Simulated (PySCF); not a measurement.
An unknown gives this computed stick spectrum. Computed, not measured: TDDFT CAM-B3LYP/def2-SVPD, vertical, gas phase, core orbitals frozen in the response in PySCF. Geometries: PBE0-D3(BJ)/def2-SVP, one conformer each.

| state | E (eV) | f |
| --- | --- | --- |
| S1 | 5.75 | 0.0067 |
| S2 | 6.31 | 0.016 |
| S3 | 6.84 | 0.0050 |
| S4 | 7.09 | 0.0009 |
| S5 | 7.20 | 0.0079 |
| S6 | 7.27 | 0.024 |

Orbital energies (eV): HOMO-3 -10.91, HOMO-2 -10.37, HOMO-1 -9.43, HOMO -8.24, LUMO 1.02, LUMO+1 1.24, LUMO+2 1.54.

Problem. Which candidate is it?
A. `[SiH3]NC1CC1`
B. `[SiH3][SiH]([SiH3])C1CC1`
C. `[SiH3]SC1CC1`
D. `C1CC1C1CC1`
E. `C=C[SiH2]C([SiH3])[SiH3]`

Solution. C. Its S1, at 5.75 eV, is the lowest among the candidates; the nearest of the others has S1 at 6.22 eV. S1 is HOMO→LUMO (64%), HOMO→LUMO+2 (16%), HOMO→LUMO+4 (11%). Löwdin shares by element: HOMO sulfur 66%, carbon 15% or more, silicon 9%; LUMO silicon 33%, sulfur 30%, hydrogen 23% or more. At the same level the other candidates give, for their lowest levels:
- `[SiH3]NC1CC1`: 6.22 eV (f 0.009); 7.14 eV (f 0.013); 7.31 eV (f 0.007); 7.36 eV (f 0.009); 7.46 eV (f 0.043); T1 5.93 eV; HOMO -8.25, LUMO 1.27 eV
- `[SiH3][SiH]([SiH3])C1CC1`: 6.54 eV (f 0.037); 6.69 eV (f 0.131); 7.21 eV (f 0.056); 7.24 eV (f 0.019); 7.34 eV (f 0.031); HOMO -8.73, LUMO 0.89 eV
- `C1CC1C1CC1`: 7.36 eV (f 0.003); 7.41 eV (f 0.000); 7.76 eV (f 0.047); 7.81 eV (f 0.028); 8.11 eV (f 0.000); T1 7.23 eV; HOMO -8.62, LUMO 1.66 eV
- `C=C[SiH2]C([SiH3])[SiH3]`: 6.65 eV (f 0.009); 7.03 eV (f 0.422); 7.53 eV (f 0.038); 7.73 eV (f 0.037); 7.80 eV (f 0.046); T1 4.20 eV; HOMO -9.27, LUMO 0.48 eV

Conformer computed: `[SiH3:1][S:2][CH:3]1[CH2:4][CH2:5]1`: Si1–S2–C3–C4 73°.
Triplets come from the Tamm–Dancoff approximation.

Cost: 5 timed runs behind this (TDDFT CAM-B3LYP/def2-SVPD; inputs of 13 to 18 atoms) took 22 s to 5 min of wall time each (median 47 s), on one thread (processor not recorded).
